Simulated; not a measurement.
Values are calculated unless marked as measured or tabulated.
All-electron atom: the francium ion Fr86+ in 1s1 (the NIST ground configuration). Code: a radial shooting solver on a logarithmic mesh with Libxc functionals. Model: scalar-relativistic Kohn-Sham, LB94 model potential, spin-polarised, spherical densities, finite nucleus; open shells are filled with parallel spins first (spin-orbit coupling, left out, can overturn this in heavy ions); Fermi nuclear charge, rms radius 5.6951 fm. Some entries of the table are withheld. Estimate them.

| orbital | occ. | eigenvalue (eV) | r(max) (bohr) |
|---|---|---|---|
| 1s up | 1 | -115880.5 | (1) |
| 2s up | 0 | -29791.05 | 0.05046 |
| 2p up | 0 | -27183.78 | (2) |

Answer. 
(1) 1s up r(max) (bohr): 0.008890
(2) 2p up r(max) (bohr): 0.04170

Run time: the run behind this took 0.06 s on one thread (processor not recorded).
